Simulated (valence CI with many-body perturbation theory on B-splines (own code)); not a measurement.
Forbidden lines of Th LII

Computed by configuration interaction combined with many-body perturbation theory (CI+MBPT): three valence electrons over a frozen Dirac-Fock core [Kr], a basis of 9 s, 9 p, 10 d, 8 f, 5 g, 3 h, 1 i functions for each j, with the one-electron correlation potential Σ1 (screened to all orders), the two-electron term Σ2, the three-electron term Σ3, Breit, model QED; selected single and double excitations, second order for the rest (own B-spline code, finite nucleus).

No measured spectrum was set against this ion. As an estimate, large intervals hold to a few tenths of a per cent, small ones and those within an open d or f shell to about a per cent. Only levels of the ground parity were solved; by the run's estimate the other parity begins above the list, which can be wrong where configurations are misplaced.

Lines 1 to 50 of 51 in falling wavelength, among levels below 1405700 cm⁻¹, chosen from the decays that carry over 1 % of a level's rate. Wavelengths and rates use the calculated energies. Electric multipoles are in the length gauge, E1 and E2 with the static RPA response of the core. Weak lines are less certain than strong ones. Lines between different terms over intervals too small for the method are left out, as are lines whose strength nearly cancels. The highest levels of a list are the least certain. Branching is blank where the lifetime is uncertain.

Levels are named by their leading jj configuration (3d3/2^4 stands for four electrons in 3d with j = 3/2), which in mixed levels can hold well under half, so a name can repeat and another be missing. Letters in brackets count levels of one name in rising energy.

```tsv
λ vac (Å)	Upper	Lower	Type	A (s⁻¹)	Branch %
2274	(4d3/2^2 4d5/2) J=9/2	(4d3/2^2 4d5/2) J=5/2 [a]	E2	2.05e-04	
2238	(4d3/2^2 4d5/2) J=7/2	(4d3/2^2 4d5/2) J=5/2 [a]	M1	9.41e+02	49.4
1010	(4d3/2^2 4d5/2) J=5/2 [b]	(4d3/2^2 4d5/2) J=7/2	M1	1.07e+03	1.0
828.6	(4d3/2^2 4d5/2) J=5/2 [b]	(4d3/2^2 4d5/2) J=3/2	M1	3.79e+03	3.7
696.0	(4d3/2^2 4d5/2) J=5/2 [b]	(4d3/2^2 4d5/2) J=5/2 [a]	M1	1.45e+03	1.4
313.6	(4d5/2^3) J=3/2	(4d3/2 4d5/2^2) J=3/2 [b]	M1	7.99e+04	3.0
313.1	(4d3/2 4d5/2^2) J=3/2 [a]	(4d3/2^2 4d5/2) J=5/2 [b]	M1	6.32e+04	2.5
299.2	(4d3/2 4d5/2^2) J=5/2 [a]	(4d3/2^2 4d5/2) J=5/2 [b]	M1	3.19e+05	22.6
277.0	(4d5/2^3) J=5/2	(4d3/2 4d5/2^2) J=3/2 [b]	M1	1.79e+05	5.9
266.2	(4d3/2 4d5/2^2) J=5/2 [b]	(4d3/2^2 4d5/2) J=5/2 [b]	M1	4.02e+05	48.6
266.0	(4d3/2 4d5/2^2) J=7/2 [b]	(4d3/2^2 4d5/2) J=5/2 [b]	M1	1.08e+05	16.6
263.7	(4d3/2 4d5/2^2) J=7/2 [a]	(4d3/2^2 4d5/2) J=7/2	M1	4.28e+05	19.1
260.5	(4d5/2^3) J=9/2	(4d3/2 4d5/2^2) J=11/2	M1	9.41e+04	3.7
258.2	(4d3/2^2 4d5/2) J=5/2 [a]	(4d3/2^3) J=3/2	M1	1.30e+06	100.0
249.2	(4d3/2 4d5/2^2) J=9/2	(4d3/2^2 4d5/2) J=7/2	M1	4.80e+05	36.4
248.8	(4d3/2 4d5/2^2) J=9/2	(4d3/2^2 4d5/2) J=9/2	M1	8.39e+05	63.5
248.1	(4d5/2^3) J=3/2	(4d3/2 4d5/2^2) J=5/2 [b]	M1	8.89e+04	3.3
243.8	(4d3/2^2 4d5/2) J=3/2	(4d3/2^3) J=3/2	M1	1.01e+06	99.9
239.9	(4d3/2 4d5/2^2) J=3/2 [a]	(4d3/2^2 4d5/2) J=1/2	M1	2.65e+05	10.6
236.2	(4d5/2^3) J=9/2	(4d3/2 4d5/2^2) J=9/2	M1	1.02e+06	39.6
235.9	(4d3/2 4d5/2^2) J=7/2 [a]	(4d3/2^2 4d5/2) J=5/2 [a]	M1	1.81e+06	80.7
232.7	(4d3/2 4d5/2^2) J=1/2	(4d3/2^2 4d5/2) J=1/2	M1	1.57e+06	93.5
231.5	(4d3/2^2 4d5/2) J=7/2	(4d3/2^3) J=3/2	E2	9.64e+02	50.6
230.8	(4d3/2 4d5/2^2) J=5/2 [a]	(4d3/2^2 4d5/2) J=7/2	M1	5.33e+04	3.8
230.7	(4d3/2^2 4d5/2) J=1/2	(4d3/2^3) J=3/2	M1	3.77e+05	99.2
227.2	(4d3/2 4d5/2^2) J=3/2 [a]	(4d3/2^2 4d5/2) J=3/2	M1	1.52e+06	60.6
226.5	(4d3/2 4d5/2^2) J=11/2	(4d3/2^2 4d5/2) J=9/2	M1	5.10e+05	99.8
225.0	(4d5/2^3) J=3/2	(4d3/2 4d5/2^2) J=5/2 [a]	M1	8.55e+05	32.0
224.9	(4d5/2^3) J=5/2	(4d3/2 4d5/2^2) J=7/2 [b]	M1	2.88e+05	9.4
224.7	(4d5/2^3) J=5/2	(4d3/2 4d5/2^2) J=5/2 [b]	M1	4.61e+05	15.1
224.5	(4d5/2^3) J=9/2	(4d3/2 4d5/2^2) J=7/2 [a]	M1	1.43e+06	55.8
224.0	(4d5/2^3) J=3/2	(4d3/2 4d5/2^2) J=1/2	M1	6.53e+05	24.4
220.8	(4d3/2 4d5/2^2) J=1/2	(4d3/2^2 4d5/2) J=3/2	M1	1.02e+05	6.1
219.8	(4d3/2 4d5/2^2) J=5/2 [a]	(4d3/2^2 4d5/2) J=3/2	M1	8.89e+05	62.9
217.7	(4d5/2^3) J=3/2	(4d3/2 4d5/2^2) J=3/2 [a]	M1	9.86e+05	36.9
217.5	(4d3/2 4d5/2^2) J=3/2 [b]	(4d3/2^2 4d5/2) J=5/2 [b]	M1	8.05e+05	69.0
216.0	(4d3/2 4d5/2^2) J=3/2 [a]	(4d3/2^2 4d5/2) J=5/2 [a]	M1	6.53e+05	26.1
210.7	(4d3/2 4d5/2^2) J=5/2 [b]	(4d3/2^2 4d5/2) J=7/2	M1	3.87e+05	46.8
210.6	(4d3/2 4d5/2^2) J=7/2 [b]	(4d3/2^2 4d5/2) J=7/2	M1	2.77e+05	42.6
210.2	(4d3/2 4d5/2^2) J=7/2 [b]	(4d3/2^2 4d5/2) J=9/2	M1	2.18e+05	33.6
209.2	(4d3/2 4d5/2^2) J=5/2 [a]	(4d3/2^2 4d5/2) J=5/2 [a]	M1	1.47e+05	10.4
205.6	(4d5/2^3) J=5/2	(4d3/2 4d5/2^2) J=5/2 [a]	M1	7.78e+05	25.5
199.5	(4d5/2^3) J=5/2	(4d3/2 4d5/2^2) J=3/2 [a]	M1	8.79e+05	28.8
192.6	(4d3/2 4d5/2^2) J=5/2 [b]	(4d3/2^2 4d5/2) J=5/2 [a]	M1	3.27e+04	4.0
192.4	(4d3/2 4d5/2^2) J=7/2 [b]	(4d3/2^2 4d5/2) J=5/2 [a]	M1	4.06e+04	6.2
188.4	(4d3/2^2 4d5/2) J=5/2 [b]	(4d3/2^3) J=3/2	M1	9.43e+04	92.4
188.4	(4d3/2^2 4d5/2) J=5/2 [b]	(4d3/2^3) J=3/2	E2	1.41e+03	1.4
185.0	(4d5/2^3) J=5/2	(4d3/2 4d5/2^2) J=7/2 [a]	M1	4.59e+05	15.0
179.5	(4d3/2 4d5/2^2) J=3/2 [b]	(4d3/2^2 4d5/2) J=1/2	M1	1.76e+04	1.5
172.3	(4d3/2 4d5/2^2) J=3/2 [b]	(4d3/2^2 4d5/2) J=3/2	M1	1.15e+05	9.8
```

Time and hardware: the calculation behind this took 92 s of wall time on one thread of Intel Xeon Platinum 8375C (Ice Lake). The host was shared, so the time is rough.
